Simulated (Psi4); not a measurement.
C$_{2}$H$_{10}$Ga$_{2}$O$_{2}$, singlet, geometry from GFN2-xTB (such geometries of metal compounds can be far from the true shape).

Psi4 was given this input:
```
memory 2 GB

molecule mol {
0 1
  Ga    1.462777   -0.256891   -0.022862
  Ga   -1.467729    0.286402   -0.204175
  O     0.217631    1.252481    0.035270
  C     0.459174    2.637071    0.279719
  H     1.349725    2.746752    0.905953
  H     0.617188    3.166568   -0.664006
  H    -0.402555    3.071953    0.795050
  H     2.114698   -0.480519    1.359958
  H     2.228218   -0.292676   -1.362608
  O    -0.230896   -1.229889   -0.154595
  C    -0.492776   -2.631886   -0.123250
  H    -1.470697   -2.809697    0.334265
  H    -0.491921   -3.040316   -1.137712
  H     0.280252   -3.134184    0.466102
  H    -2.316579    0.341410    1.085653
  H    -2.030244    0.496666   -1.625967
}

set basis cc-pvdz
set reference rks

energy('tpss')
print_variables()
```

**Question.** Estimate the number of basis functions that TPSS/cc-pVDZ run with Psi4 returns for this input.

**Answer.** 160

**Question.** Estimate the nuclear repulsion energy that TPSS/cc-pVDZ returns for this input.

**Answer.** 810.5397 Eh

**Question.** What dipole moment does TPSS/cc-pVDZ give?

**Answer.** 0.35 D
